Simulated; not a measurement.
All-electron atom: Mt in [Rn] 5f14 6d8 7s1 (a chosen configuration; the ground configuration is not known). Calculated with a radial shooting solver on a logarithmic mesh with Libxc functionals: Dirac Kohn-Sham, PBE, spin-unpolarised, spherical densities, finite nucleus; open shells fill j = l - 1/2 first; Fermi nuclear charge, rms radius 6.02 fm (estimated from 0.836 A^(1/3) + 0.57 fm). Some entries of the table are withheld. Estimate them.

| orbital | occ. | eigenvalue (eV) | <r^2> (bohr^2) |
|---|---|---|---|
| 1s1/2 | 2 | -177780.1 | 0.0001552 |
| 2s1/2 | 2 | (1) | 0.002214 |
| 2p1/2 | 2 | -34680.91 | 0.001442 |
| 2p3/2 | 4 | -25384.96 | 0.002591 |
| 3s1/2 | 2 | -9465.168 | 0.01456 |
| 3p1/2 | 2 | -9000.643 | (2) |
| 3p3/2 | 4 | -6767.670 | (3) |
| 3d3/2 | 4 | -6036.905 | 0.01375 |
| 3d5/2 | 6 | -5642.119 | 0.01528 |
| 4s1/2 | 2 | -2653.228 | 0.06565 |
| 4p1/2 | 2 | -2427.819 | 0.06387 |
| 4p3/2 | 4 | -1798.940 | 0.08822 |
| 4d3/2 | 4 | -1446.639 | 0.08420 |
| 4d5/2 | 6 | -1342.100 | 0.09123 |
| 4f5/2 | 6 | -878.9340 | 0.07904 |
| 4f7/2 | 8 | -848.5451 | 0.08216 |
| 5s1/2 | 2 | -662.1460 | 0.2573 |
| 5p1/2 | 2 | -563.1375 | (4) |
| 5p3/2 | 4 | -387.5475 | (5) |
| 5d3/2 | 4 | -243.0124 | (6) |
| 5d5/2 | 6 | -217.7665 | (7) |
| 6s1/2 | 2 | -109.2680 | (8) |
| 6p1/2 | 2 | -75.4557 | 1.315 |
| 5f5/2 | 6 | -50.2199 | (9) |
| 5f7/2 | 8 | -45.3107 | (10) |
| 6p3/2 | 4 | -42.2344 | 2.002 |
| 7s1/2 | 1 | -7.5761 | 8.617 |
| 6d3/2 | 4 | -6.2678 | 4.442 |
| 6d5/2 | 4 | -4.1827 | 5.543 |

Answer. 
(1) 2s1/2 eigenvalue (eV): -35634.63
(2) 3p1/2 <r^2> (bohr^2): 0.01276
(3) 3p3/2 <r^2> (bohr^2): 0.01873
(4) 5p1/2 <r^2> (bohr^2): 0.2684
(5) 5p3/2 <r^2> (bohr^2): 0.3687
(6) 5d3/2 <r^2> (bohr^2): 0.4231
(7) 5d5/2 <r^2> (bohr^2): 0.4602
(8) 6s1/2 <r^2> (bohr^2): 1.123
(9) 5f5/2 <r^2> (bohr^2): 0.6924
(10) 5f7/2 <r^2> (bohr^2): 0.7293

Timing: the calculation behind this took 0.17 s of wall time on one thread (processor not recorded).
